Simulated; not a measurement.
Consider the substitution at a C–O bond: `CC[O][GeH3]` + `BNC` → `BN(C)CC` + `[OH][GeH3]`.

Program: an electronic-structure code. Geometries: PBE0-D4/def2-TZVP. ΔE: electronic, gas phase. CCSD(T)/CBS is the MP2 limit (def2-TZVPP, def2-QZVPP) plus CCSD(T) − MP2 in def2-TZVPP, frozen cores. Functionals use def2-TZVPP. B3LYP here is the variant with VWN-RPA as its local correlation; programs differ in this. For Ge outer-core shells are correlated without core-valence functions, which leaves a few kJ/mol of doubt a bond. Scalar relativity is left out up to krypton. One conformer a species, not always the lowest.

```json
{"level": "revPBE-D4", "ΔE (kJ/mol)": "-19.6", "difference from CCSD(T)/CBS": "1.1"}
{"level": "PBE0-D4", "ΔE (kJ/mol)": "-18.2", "difference from CCSD(T)/CBS": "2.5"}
{"level": "B3LYP-D4", "ΔE (kJ/mol)": "-13.1", "difference from CCSD(T)/CBS": "7.6"}
{"level": "r2SCANh-D4", "ΔE (kJ/mol)": "-16.6", "difference from CCSD(T)/CBS": "4.1"}
{"level": "BHLYP-D4", "ΔE (kJ/mol)": "-12.1", "difference from CCSD(T)/CBS": "8.6"}
{"level": "ωB97M-V", "ΔE (kJ/mol)": "-17.2", "difference from CCSD(T)/CBS": "3.5"}
{"level": "revPBE", "ΔE (kJ/mol)": "-9.2", "difference from CCSD(T)/CBS": "11.5"}
{"level": "B3LYP", "ΔE (kJ/mol)": "-8.2", "difference from CCSD(T)/CBS": "12.5"}
{"level": "BHLYP", "ΔE (kJ/mol)": "-9.3", "difference from CCSD(T)/CBS": "11.4"}
{"level": "CAM-B3LYP", "ΔE (kJ/mol)": "-10.6", "difference from CCSD(T)/CBS": "10.1"}
{"level": "RPA@PBE/def2-TZVPP", "ΔE (kJ/mol)": "-16.9", "difference from CCSD(T)/CBS": "3.8"}
{"level": "MP2/def2-SVP", "ΔE (kJ/mol)": "-16.0", "difference from CCSD(T)/CBS": "4.7"}
{"level": "SCS-MP2/def2-TZVPP", "ΔE (kJ/mol)": "-19.1", "difference from CCSD(T)/CBS": "1.6"}
{"level": "HF/def2-QZVPP", "ΔE (kJ/mol)": "-2.2", "difference from CCSD(T)/CBS": "18.5"}
{"level": "MP2/def2-QZVPP", "ΔE (kJ/mol)": "-24.9", "difference from CCSD(T)/CBS": "-4.2"}
{"level": "CCSD/CBS(def2)", "ΔE (kJ/mol)": "-18.7", "difference from CCSD(T)/CBS": "2.0"}
{"level": "CCSD(T)/CBS", "ΔE (kJ/mol)": "-20.7", "difference from CCSD(T)/CBS": "0"}
```

Largest T1 diagnostic among the species: 0.012.

At CCSD(T), def2-SVP lies +8.6 kJ/mol from the extrapolated value and def2-TZVPP +1.1 kJ/mol. In def2-TZVPP, CCSD(T) changes the Hartree–Fock value by −17.7 kJ/mol (the triples alone add −2.1 kJ/mol) and MP2 changes it by −22.3 kJ/mol.

CCSD(T)/CBS has its own doubt, a few kJ/mol and more with outer-core shells, so smaller differences from it don't rank the levels.

Wall times of runs on species here (6 to 15 atoms): revPBE-D4/def2-TZVPP single point (4 runs), 0.35 to 7.5 s each; BHLYP-D4/def2-TZVPP single point (4 runs), 0.45 to 11 s each; r2SCANh-D4/def2-TZVPP single point (4 runs), 0.7 to 14 s each; wB97M-V/def2-TZVPP single point (4 runs), 1.3 to 30 s each; CCSD(T)/def2-QZVPP single point, 29 s; CCSD(T)/def2-TZVPP single point (4 runs), 2.5 s to 14 min each. They ran on 4 threads of various Arm Neoverse and Intel Xeon processors. The hosts were shared, so the times are rough. The program was a development build.
